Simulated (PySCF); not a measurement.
Job file and geometry (Å, from PBE0-D3(BJ)/def2-SVP) of an NMR shielding run on SMILES CC#[N]->[In]([Cl])([Cl])[Cl], C2H3Cl3InN, GIAO PBE0/pcSseg-1 In:def2-TZVP NMR shielding, core potentials past Kr, else non-relativistic, gas phase in PySCF; density fitting, a coarse starting grid and PySCF grid level 2 are the driver's defaults:

```
$ OMP_NUM_THREADS=1 python probes_run.py task.json out

{"job": {"kind": "nmr", "xc": "PBE0", "basis": {"default": "pcSseg-1", "In": "def2-TZVP"}}, "charge": 0, "multiplicity": 1}
In     0.191012     0.042167    -2.545042
N      0.084352     0.013783    -0.230311
C     -0.013069    -0.016128     0.916565
C     -0.142292    -0.056056     2.354959
H     -1.205935    -0.119378     2.626203
H      0.289270     0.856147     2.790916
H      0.385730    -0.935928     2.749275
Cl     2.516312     0.064868    -2.823483
Cl    -0.999473     2.021197    -2.913273
Cl    -0.981246    -1.947421    -2.921389
```

Question: Write the output of this run.

Answer: 
```
coarse grid: 49936 points
cycle   1  E = -1701.9130582164  dE = -3.124e+01  |g| = 2.216e+00  |ddm| = 4.574e+01
cycle   2  E = -1694.0799424263  dE =  7.833e+00  |g| = 6.351e+00  |ddm| = 1.289e+01
cycle   3  E = -1702.9649845760  dE = -8.885e+00  |g| = 3.500e-01  |ddm| = 1.074e+01
cycle   4  E = -1702.9859239676  dE = -2.094e-02  |g| = 2.116e-01  |ddm| = 5.687e-01
cycle   5  E = -1702.9966153088  dE = -1.069e-02  |g| = 3.224e-02  |ddm| = 2.122e-01
cycle   6  E = -1702.9968520139  dE = -2.367e-04  |g| = 8.880e-03  |ddm| = 4.558e-02
cycle   7  E = -1702.9968539632  dE = -1.949e-06  |g| = 8.571e-03  |ddm| = 1.042e-02
cycle   8  E = -1702.9968686213  dE = -1.466e-05  |g| = 1.492e-03  |ddm| = 5.498e-03
cycle   9  E = -1702.9968691000  dE = -4.787e-07  |g| = 2.403e-04  |ddm| = 1.457e-03
final grid: 98808 points
cycle  10  E = -1702.9967724587  dE = -7.920e-08  |g| = 3.912e-04  |ddm| = 1.261e-03
cycle  11  E = -1702.9967723474  dE =  1.113e-07  |g| = 8.201e-04  |ddm| = 9.318e-04
cycle  12  E = -1702.9967724909  dE = -1.435e-07  |g| = 1.093e-04  |ddm| = 5.586e-04
cycle  13  E = -1702.9967724935  dE = -2.671e-09  |g| = 1.020e-05  |ddm| = 1.040e-04
cycle  14  E = -1702.9967724936  dE = -2.183e-11  |g| = 3.556e-06  |ddm| = 1.643e-05
converged SCF energy = -1702.9967724936

GIAO shielding tensors (ppm)
atom      isotropic    diamagn.    paramagn.     s11        s22        s33       span
  0 In         nan         nan         nan        nan        nan        nan        nan
  1 N       21.315     337.131    -315.815   -131.097   -130.183    325.226    456.323
  2 C       62.436     272.007    -209.571    -48.556    -48.320    284.183    332.739
  3 C      183.472     249.011     -65.539    174.410    174.432    201.574     27.164
  4 H       28.987      27.183       1.804     23.775     27.055     36.133     12.359
  5 H       29.019      26.958       2.061     23.815     26.948     36.294     12.479
  6 H       29.011      26.980       2.031     23.808     26.974     36.251     12.443
  7 Cl     959.446    1147.970    -188.523    869.274    921.775   1087.290    218.016
  8 Cl     955.711    1148.131    -192.420    867.961    914.889   1084.283    216.322
  9 Cl     954.611    1148.169    -193.558    864.639    915.511   1083.681    219.042
```

Question: Turn these shieldings into chemical shifts. Scale: 15N (265.67 ppm) vs NH3; 13C (184.41 ppm), 1H (31.27 ppm) vs TMS; HCl for 35Cl (943.27 ppm) (reference shieldings calculated alike).

Answer: Averaging equivalent atoms: N 1: 244.4; C 2: 122.0; C 3: 0.9; H 4/5/6: 2.26; Cl 7/8/9: -13 ppm. No reference was computed at this level for In. Experimental scales use liquid or dissolved standards, which lie at an offset from isolated NH3 (liquid NH3: subtract about 20 ppm). Unscaled 15N shifts of sp2 nitrogen come out 20 to 40 ppm too high even then.

In is described by an effective core potential, so it has no shielding of its own here; spin–orbit effects on the atoms bonded to it, which can be large, are absent, and the values of these neighbours are rough.

Size and cost of the density-fitted run: 188 basis functions, 36 s wall time on 1 thread of an Arm Neoverse V1, shared host; peak memory 1.1 GiB.
